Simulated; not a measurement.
These are the eigenvalues of the occupied orbitals of an atom or ion with whole-number occupations (eV). Calculated with a radial shooting solver on a logarithmic mesh with Libxc functionals: scalar-relativistic Kohn-Sham, PBE, spin-unpolarised, spherical densities, point nucleus.

orbital  eigenvalue
1s        -119784.4
2s        -22938.75
2p        -19064.75
3s        -6216.445
3p        -5144.161
3d        -4235.102
4s        -1986.395
4p        -1634.778
4d        -1288.386
4f        -924.2107
5s        -822.6721
5p        -703.2007
5d        -575.6103

Which element is it, and in what charge state? The configuration may be excited.

Answer. Z = 93, neptunium, charge +23: Np23+ in [Xe] 4f14 5d2. The list shows which subshells hold electrons but not how many an open one holds; the 1s level, -4402 hartree, gives Z - s = 93.8 by -(Z - s)^2/2, which with screening and relativity narrows Z to a few neighbours, and the depths of the outer levels then fix element, charge and occupations together.

The calculation behind this needed 0.15 s of wall time on one thread (processor not recorded).
